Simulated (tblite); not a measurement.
C₄H₁₄FNSi₃.
Atom-mapped SMILES: `[F:1][Si@H:2]([NH:3][SiH3:4])[C:5]1([CH2:6][SiH3:7])[CH2:8][CH2:9]1` (hydrogens: H10 on Si2; H11 on N3; H12, H13, H14 on Si4; H15, H16 on C6; H17, H18, H19 on Si7; H20, H21 on C8; H22, H23 on C9)

Computed geometry: GFN2-xTB, gas phase.

Q: Give the optimised bond lengths and angles.

A: 
```
                     bond  length (bohr)   order
                   F1–Si2          3.060  single
                   Si2–N3          3.245  single
                   N3–Si4          3.280  single
                   Si2–C5          3.550  single
                    C5–C6          2.866  single
                   C6–Si7          3.594  single
                    C5–C8          2.852  single
                    C8–C9          2.821  single
                    C5–C9          2.845  single
                  Si2–H10          2.754  single
                   N3–H11          1.899  single
Si4–H12, Si4–H13, Si4–H14          2.765  single
                   C6–H15          2.067  single
                   C6–H16          2.067  single
Si7–H17, Si7–H18, Si7–H19          2.768  single
                   C8–H20          2.043  single
                   C8–H21          2.040  single
                   C9–H22          2.041  single
                   C9–H23          2.043  single
```

Bonds in one row agree within 0.02 bohr and their mean is given. Orders are formal, as drawn. A selection of angles:
```
     angle  degrees
 F1–Si2–N3    107.7
 F1–Si2–C5    108.5
 N3–Si2–C5    110.5
Si2–N3–Si4    127.4
 Si2–C5–C6    117.8
 Si2–C5–C8    117.2
 Si2–C5–C9    116.2
  C6–C5–C8    116.9
  C6–C5–C9    116.4
  C8–C5–C9     59.4
 C5–C6–Si7    114.1
  C5–C8–C9     60.2
  C5–C9–C8     60.4
H11–N3–Si2    116.4
H11–N3–Si4    116.0
```

Dihedral angles: F1–Si2–N3–Si4 51° (synclinal); F1–Si2–C5–C6 160° (antiperiplanar); Si2–C5–C6–Si7 64° (synclinal); Si2–C5–C8–C9 -106° (anticlinal); Si2–C5–C9–C8 107° (anticlinal).

Si7 (SiH3 silicon) is tetrahedral (angles from 108.0° to 110.3°). Of the pairs four or more bonds apart, H11···H15 is among the closest relative to their van der Waals radii: 2.29 Å, 96 % of the sum of Bondi's values. Si4 (SiH3 silicon) is distorted tetrahedral (angles from 104.5° to 112.1°). N3 (nitrogen bridging silicon atoms) is planar (angles 127.4°, 116.4° and 116.0°, sum 359.9°, 0.03 Å off the plane of its three neighbours). The C–Si distances run from 1.879 Å (Si2–C5, drawn single) to 1.902 Å (C6–Si7, drawn single), a spread of 0.023 Å. The 4 C–C bonds span 1.493 Å (C8–C9, drawn single) to 1.517 Å (C5–C6, drawn single), a spread of 0.024 Å. Si2 (fluorine-bound silicon) is distorted tetrahedral (angles from 102.3° to 114.8°).

Point group: C1 (no symmetry element, even within 0.4 Å). GFN2-xTB frequencies show an imaginary mode (36i cm⁻¹), so the point is no minimum at that level.

Wall time of the runs with 23 atoms in the input: GFN2-xTB harmonic vibrations run, 2.4 s; GFN2-xTB geometry optimisation, 3.2 s. They ran on one thread of Arm Neoverse N1. This isn't a like-for-like benchmark. The hosts were shared with other jobs.
